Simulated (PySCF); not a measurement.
Here is a job for PySCF.
```python
from pyscf import gto, scf, dft

mol = gto.M(
    atom='''
C     2.31099308    0.42947687   -0.10128155
C     0.80676931    0.65277486   -0.11329295
O     0.18012005   -0.51769505    0.36600134
C    -1.20070496   -0.39678232    0.60942448
C    -2.05442706   -0.30045813   -0.65468708
H     2.64565363    0.21459523    0.90971363
H     2.56088994   -0.41747000   -0.73389738
H     2.82210012    1.31514652   -0.46862766
H     0.54182713    1.50676941    0.53119730
H     0.47267038    0.88141791   -1.13611301
H    -1.39403805    0.47580067    1.25400926
H    -1.46353949   -1.30328974    1.16144758
H    -3.10574212   -0.36144243   -0.38710070
H    -1.81234563   -1.12013823   -1.32655824
H    -1.88421869    0.64010331   -1.17305903
''',
    basis='6-31g',
    verbose=4,
)

mf = dft.RKS(mol)
mf.xc = 'scan'
mf.kernel()
mf.analyze()
```

Problem. What is the computed HOMO-LUMO gap (PySCF with SCAN/6-31G)?

Solution. 7.95 eV

Problem. What is the computed total energy (SCAN/6-31G)?

Solution. -233.4747 Eh

Problem. Estimate the HOMO energy that SCAN/6-31G returns for this input.

Solution. -5.65 eV

Problem. Predict the nuclear repulsion energy from SCAN/6-31G.

Solution. 191.9298 Eh

Problem. Estimate the dipole moment that SCAN/6-31G returns for this input.

Solution. 1.43 D

Problem. Roughly what does it cost on one core?

Solution. around 13 core-seconds (rough).
